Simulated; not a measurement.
Species: Rf3+. Configuration: [Rn] 5f13 7s1 7p1 (not the ground configuration). Calculated with a radial shooting solver on a logarithmic mesh with Libxc functionals: Dirac Kohn-Sham, PBE, spin-unpolarised, spherical densities, point nucleus; open shells are shared between the two j in proportion to 2j + 1.

Spin-orbit splittings of the eigenvalues, e(l+1/2) - e(l-1/2), with zeta = 2 splitting/(2l+1) and mean radii in bohr:

[
 {"shell": "2p", "occ.": "6", "splitting (eV)": "7210", "zeta (eV)": "4807", "<r> j=l-1/2": "0.03659", "<r> j=l+1/2": "0.04864"},
 {"shell": "3p", "occ.": "6", "splitting (eV)": "1714", "zeta (eV)": "1143", "<r> j=l-1/2": "0.1129", "<r> j=l+1/2": "0.1344"},
 {"shell": "3d", "occ.": "10", "splitting (eV)": "317.4", "zeta (eV)": "126.9", "<r> j=l-1/2": "0.1151", "<r> j=l+1/2": "0.1211"},
 {"shell": "4p", "occ.": "6", "splitting (eV)": "473.6", "zeta (eV)": "315.7", "<r> j=l-1/2": "0.2574", "<r> j=l+1/2": "0.2977"},
 {"shell": "4d", "occ.": "10", "splitting (eV)": "81.65", "zeta (eV)": "32.66", "<r> j=l-1/2": "0.2904", "<r> j=l+1/2": "0.3016"},
 {"shell": "4f", "occ.": "14", "splitting (eV)": "23.20", "zeta (eV)": "6.629", "<r> j=l-1/2": "0.2826", "<r> j=l+1/2": "0.2879"},
 {"shell": "5p", "occ.": "6", "splitting (eV)": "127.1", "zeta (eV)": "84.70", "<r> j=l-1/2": "0.5387", "<r> j=l+1/2": "0.6217"},
 {"shell": "5d", "occ.": "10", "splitting (eV)": "18.55", "zeta (eV)": "7.422", "<r> j=l-1/2": "0.6717", "<r> j=l+1/2": "0.6988"},
 {"shell": "5f", "occ.": "13", "splitting (eV)": "3.127", "zeta (eV)": "0.8935", "<r> j=l-1/2": "0.9005", "<r> j=l+1/2": "0.9246"},
 {"shell": "6p", "occ.": "6", "splitting (eV)": "22.27", "zeta (eV)": "14.84", "<r> j=l-1/2": "1.229", "<r> j=l+1/2": "1.465"},
 {"shell": "7p", "occ.": "1", "splitting (eV)": "3.652", "zeta (eV)": "2.435", "<r> j=l-1/2": "2.973", "<r> j=l+1/2": "3.413"}
]

The run behind this took 0.23 s on one thread (processor not recorded).
